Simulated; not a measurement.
All-electron atom: Nd in [Xe] 4f4 6s1 6d1 (not the ground configuration). Method: scalar-relativistic Kohn-Sham, r2SCAN, spin-polarised, spherical densities, finite nucleus; open shells are filled with parallel spins first (spin-orbit coupling, left out, can overturn this in heavy ions); meta-GGA in the generalised Kohn-Sham scheme; Fermi nuclear charge, rms radius 4.9123 fm; computed with a radial shooting solver on a logarithmic mesh with Libxc functionals.

Unscreened Slater integrals over Kohn-Sham orbitals (hartree). They are taken over the spin-up orbitals.

| integral | value |
|---|---|
| F0(6d,6d) | 0.076189 |
| F2(6d,6d) | 0.041599 |
| F4(6d,6d) | 0.027943 |
| F0(6d,4f) | 0.10251 |
| F2(6d,4f) | 0.0058498 |
| F4(6d,4f) | 0.0024160 |
| G1(6d,4f) | 0.0023996 |
| G3(6d,4f) | 0.0019604 |
| G5(6d,4f) | 0.0014902 |
| F0(6d,6s) | 0.095913 |
| G2(6d,6s) | 0.0041097 |
| F0(6d,5p) | 0.10124 |
| F2(6d,5p) | 0.0095838 |
| G1(6d,5p) | 0.0073433 |
| G3(6d,5p) | 0.0046887 |
| F0(4f,4f) | 0.87679 |
| F2(4f,4f) | 0.39977 |
| F4(4f,4f) | 0.24769 |
| F6(4f,4f) | 0.17734 |
| F0(4f,6s) | 0.28351 |
| G3(4f,6s) | 0.012938 |
| F0(4f,5p) | 0.61165 |
| F2(4f,5p) | 0.22749 |
| G2(4f,5p) | 0.13691 |
| G4(4f,5p) | 0.10184 |
| F0(6s,6s) | 0.22033 |
| F0(6s,5p) | 0.27317 |
| G1(6s,5p) | 0.020283 |
| F0(5p,5p) | 0.52606 |
| F2(5p,5p) | 0.28301 |

Derived for the open shells (J is the average intra-shell exchange parameter used in DFT+U). 4f: F4/F2 = 0.620, F6/F2 = 0.444, J = (286 F2 + 195 F4 + 250 F6)/6435 = 0.03216 hartree. 6d: Racah B = F2/49 - 5 F4/441 = 0.0005321 hartree, C = 35 F4/441 = 0.002218 hartree, C/B = 4.17, F4/F2 = 0.672, J = (F2 + F4)/14 = 0.004967 hartree.

The run behind this took 0.34 s on one thread (processor not recorded).
